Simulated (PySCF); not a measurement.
C2H8AsGa, charge +1, doublet, at a GFN2-xTB geometry (such geometries of metal compounds can be far from the true shape) (a state made from the parent by changing its charge; the spin is typed, not shown lowest).

PySCF was given this input:
```python
from pyscf import gto, scf, dft

mol = gto.Mole()
mol.atom = '''
    Ga    0.505330   -0.769123    0.428570
    C     2.180751   -1.008223   -0.748431
    H     2.939411   -1.570042   -0.195308
    H     2.573826   -0.021814   -1.017630
    H     1.916008   -1.557320   -1.657810
    C    -0.663889   -1.329582    2.031139
    H    -1.460564   -1.997955    1.688945
    H    -1.105066   -0.435009    2.484076
    H    -0.047406   -1.851910    2.768945
    As   -0.816870    1.335458   -0.680680
    H    -2.076828    0.518366   -0.564058
    H    -0.549050    0.715225   -2.026647
'''
mol.basis = 'sto-3g'
mol.charge = 1
mol.spin = 1
mol.verbose = 4
mol.build()

mf = dft.UKS(mol)
mf.xc = 'tpss'
mf.kernel()
```

What does this run give for the total energy, HOMO energy, number of basis functions, nuclear repulsion energy, <S^2>, Mulliken (on the basis functions themselves) charges in atom order?


```json
{
  "total_energy": "-4192.7216 Eh",
  "HOMO energy": "-9.42 eV",
  "number_of_basis_functions": "54",
  "nuclear_repulsion_energy": "480.2760 Eh",
  "<S^2>": "0.754",
  "Mulliken (on the basis functions themselves) charges in atom order": "Ga1 0.51, C2 -0.29, H3 0.12, H4 0.12, H5 0.13, C6 -0.29, H7 0.13, H8 0.12, H9 0.12, As10 0.38, H11 -0.02, H12 -0.02"
}
```

These values belong to the state on which the SCF converged, which isn't shown to be the lowest.

Roughly what does it cost on one core?

around 50 core-seconds (rough).
